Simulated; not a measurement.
Reactions of `C[Si]N`.

Isolated molecules relaxed with PBE0-D4/def2-TZVP; ΔE leaves out vibrations. CCSD(T)/CBS is the MP2 limit (def2-TZVPP, def2-QZVPP) plus CCSD(T) − MP2 in def2-TZVPP, frozen cores. This one scheme is used for every species. Functionals use def2-TZVPP. Elements past krypton have def2 core potentials. For Br, I outer-core shells are correlated without core-valence functions, which leaves a few kJ/mol of doubt a bond. Scalar relativity is left out up to krypton. Each species was taken in one conformer, which may not be the lowest.

```tsv
reaction	CCSD(T)/CBS(def2) (kJ/mol)
`C[Si]N` + `OC(Cl)I` → `COC(Cl)I` + `N[SiH]`	?
`C[Si]N` + HBr → `C[Si]Br` + NH₃	-24
`C[Si]N` + `CCC` → `CC(C)[Si]N` + CH₄	7
`C[Si]N` + `CC` → `CC[Si]N` + CH₄	1
`C[Si]N` + `CO[SiH](O)Cl` → `CO[SiH](Cl)OC` + `N[SiH]`	102
```

(1) Fill in the missing values. (Best estimate.)

Largest T1 diagnostic: 0.015, for `N[SiH]`.

## Answers

(1) The calculation gave: `C[Si]N` + `OC(Cl)I` → `COC(Cl)I` + `N[SiH]`: +89.9 kJ/mol.

Wall-clock times of runs on species here: PBE0-D4/def2-TZVP vibrational analysis (12 runs), 1.7 s to 4.2 min each. They ran on 2 to 4 threads of various AMD EPYC and Arm Neoverse processors (where recorded). Some shared hosts; development build.
